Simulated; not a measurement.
Valence configurations of U2+ (all share [Rn]). Method: Dirac Kohn-Sham, PBE, spin-unpolarised, spherical densities, point nucleus; open shells fill j = l - 1/2 first; computed with a radial shooting solver on a logarithmic mesh with Libxc functionals. Energies are relative to 5f4; eigenvalues in eV.

valence          E (eV)  e(5f5/2)  e(6d3/2)  e(7p1/2)  e(7s1/2)
5f4               0.000   -13.437         -         -         -
5f3.5 7s0.5       0.007   -15.615         -         -   -14.871
5f3 6d1           0.995   -16.345   -14.441         -         -
5f2.5 7s0.5 7p1   6.492   -21.374         -   -12.795   -16.925
5f3 7p1           4.711   -18.854         -   -12.210         -
5f2.5 7s1.5       2.374   -20.509         -         -   -16.425
5f2 6d2           3.908   -19.590   -15.626         -         -
5f3 7s1           0.773   -17.982         -         -   -15.639

NIST lists [Rn] 5f4 as the ground configuration; this level of theory agrees among the configurations tried. The energies are those of spherical spin-averaged densities, not of single terms.

Timing: 8 timed runs behind this took 0.28 to 0.32 s of wall time each (median 0.3 s), on one thread (processor not recorded).
